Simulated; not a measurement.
Results of a calculation; reference values are marked as such.
All-electron atom: the astatine ion At49+ in [Kr]. Code: a radial shooting solver on a logarithmic mesh with Libxc functionals. Model: Dirac Kohn-Sham, PBE, spin-unpolarised, spherical densities, point nucleus.

Radial electron density D(r) = 4 pi r^2 rho(r):

```
   r/bohr * D(r) (the largest magnitude, 159, reaches the edge; | marks zero)
   0.0022 |              *
 0.002797 |                   *
 0.003556 |                        *
 0.004521 |                              *
 0.005701 |                                    *
 0.007247 |                                        *
 0.009213 |                                           *
  0.01171 |                                           *
  0.01489 |                                        *
  0.01893 |                                      *
  0.02406 |                                       *
  0.03035 |                                             *
  0.03858 |                                                    *
  0.04904 |                                                      *
  0.06234 |                                                *
  0.07925 |                                         *
   0.1007 |                                           *
   0.1271 |                                                 *
   0.1615 |                                          *
   0.2053 |                        *
    0.261 |              *
   0.3318 |            *
   0.4218 |       *
    0.532 | *
   0.6763 *
   0.8597 *
    1.093 *
```

D(r) has 3 maxima, at r = 0.0101, 0.0460, 0.130 bohr, and minima at 0.0202, 0.0845 bohr, inside which lie 2.05, 10.90 electrons.

Run time: the run behind this needed 0.09 s of wall time on one thread (processor not recorded).
